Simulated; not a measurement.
Species: the curium ion Cm+. Configuration: [Rn] 5f7 7s2. Calculated with a radial shooting solver on a logarithmic mesh with Libxc functionals: scalar-relativistic Kohn-Sham, r2SCAN, spin-polarised, spherical densities, finite nucleus; open shells are filled with parallel spins first (spin-orbit coupling, left out, can overturn this in heavy ions); meta-GGA in the generalised Kohn-Sham scheme; Fermi nuclear charge, rms radius 5.8153 fm.

Unscreened Slater integrals over Kohn-Sham orbitals (eV). They are taken over the spin-up orbitals. Empty in this configuration: 6d.

F0(7s,7s): 7.0874
F0(7s,5f): 8.9288
G3(7s,5f): 0.51365
F0(7s,6p): 8.6390
G1(7s,6p): 0.85553
F0(7s,6s): 8.8386
G0(7s,6s): 0.35369
F0(7s,6d): 7.8478
G2(7s,6d): 2.9773
F0(5f,5f): 20.770
F2(5f,5f): 10.293
F4(5f,5f): 6.7063
F6(5f,5f): 4.9176
F0(5f,6p): 16.675
F2(5f,6p): 7.4279
G2(5f,6p): 4.9093
G4(5f,6p): 3.6266
F0(5f,6s): 19.152
G3(5f,6s): 6.0385
F0(5f,6d): 11.646
F2(5f,6d): 3.6963
F4(5f,6d): 1.9401
G1(5f,6d): 2.0454
G3(5f,6d): 1.5438
G5(5f,6d): 1.1660
F0(6p,6p): 14.819
F2(6p,6p): 8.0936
F0(6p,6s): 16.195
G1(6p,6s): 10.036
F0(6p,6d): 11.065
F2(6p,6d): 5.0640
G1(6p,6d): 5.3942
G3(6p,6d): 3.3675
F0(6s,6s): 18.239
F0(6s,6d): 11.518
G2(6s,6d): 2.5611
F0(6d,6d): 9.3057
F2(6d,6d): 4.8455
F4(6d,6d): 3.1937

Derived for the open shells (J is the average intra-shell exchange parameter used in DFT+U). 5f: F4/F2 = 0.652, F6/F2 = 0.478, J = (286 F2 + 195 F4 + 250 F6)/6435 = 0.8518 eV.

Timing: the calculation behind this took 0.48 s on one thread (processor not recorded).
